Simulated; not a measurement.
Values are calculated unless marked as measured or tabulated.
U88+, configuration [He] 2s2.

Code: a radial shooting solver on a logarithmic mesh with Libxc functionals. Model: scalar-relativistic Kohn-Sham, PBE, spin-polarised, spherical densities, finite nucleus; Fermi nuclear charge, rms radius 5.8571 fm.

Energy parts (hartree):
| part | energy |
|---|---|
| total | -12041.3205 |
| kinetic | 15910.2271 |
| electron-nucleus | -28125.1817 |
| Hartree | 267.5867 |
| exchange-correlation | -93.9527 |

Orbitals (lengths in bohr, moments of r in powers of bohr; r(max) is where P^2 peaks):
| orbital | occ. | eigenvalue (hartree) | r(max) |
|---|---|---|---|
| 1s | 2 | -4712.126 | 0.008118 |
| 2s | 2 | -1187.388 | 0.04724 |

The highest occupied level is 2s at -32310 eV. The electron density at the nucleus is 6.587e+06 e/bohr^3 (large components only). Summed over all electrons, <r^2> = 0.007799 bohr^2, which gives a Langevin (diamagnetic) susceptibility term of -0.00618 x 10^-6 cm^3/mol. For comparison, the ionisation energy in NIST's Atomic Spectra Database is 32400 eV (theoretical). In exact Kohn-Sham theory the highest level is minus the ionisation energy; the functional's error, spin-orbit coupling or QED terms that a run lacks, the filling of open shells and the uncertainty of a tabulated value can all part the two. The density falls to 0.001 e/bohr^3 at r = 0.23 bohr.

Beside tabulated values, note that scalar-relativistic runs lack spin-orbit coupling.

The calculation behind this took 0.06 s on one thread (processor not recorded).
